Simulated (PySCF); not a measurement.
F₃S, SMILES F[S](F)F (connectivity only; charge and spin as stated), charge -1, multiplicity 1. Atoms are numbered in the order given.

```xyz
4

F      0.0000     1.8524    -0.3087
S      0.0000     0.0000    -0.3835
F      0.0000    -1.8524    -0.3087
F      0.0000     0.0000     1.2991
```
Charge -1, spin multiplicity 1.

The structure is a stationary point at B3LYP-D3(BJ)/def2-SVPD. The multiplicity is an assumed one; other spin states were not compared. The isomer is the one that the SMILES or the coordinates give; other isomers of the formula were not compared.

The numbers are results of B3LYP/def2-TZVPD (PySCF), not measurements.

ESP charges are fitted to the potential on shells at 1.4 to 2.0 van der Waals radii. Atomic charges (e):

```json
[
 {"atom": "F1", "ESP fit": "-0.46", "IAO": "-0.63", "meta-Löwdin": "-0.60"},
 {"atom": "S2", "ESP fit": "0.11", "IAO": "0.74", "meta-Löwdin": "0.65"},
 {"atom": "F3", "ESP fit": "-0.46", "IAO": "-0.63", "meta-Löwdin": "-0.60"},
 {"atom": "F4", "ESP fit": "-0.18", "IAO": "-0.47", "meta-Löwdin": "-0.44"}
]
```
